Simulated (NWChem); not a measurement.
|  | SMILES | formula | geometry optimised at |
|---|---|---|---|
| A | [CH3][Cd][Br] | CH3BrCd | PBE0/def2-SVP |
| B | [O]=[Ta]([OH])([OH])[OH] | TaH3O4 | PBE0/def2-SVP |
| C | [CH3][Be][Br] | CH3BeBr | PBE0/def2-SVP |
| D | C[SiH2][SiH2]N | CH9NSi2 | B3LYP/6-31G* (spherical d) |

### Question
Rank by vertical ionisation energy (ΔSCF), lowest first, as NWChem gives it at CAM-B3LYP/def2-SVP; def2 core potentials past Kr. Flexible species stand in one conformer each, which need not be the lowest.

### Answer
D (8.85 eV), A (10.25 eV), C (11.41 eV), B (11.69 eV)
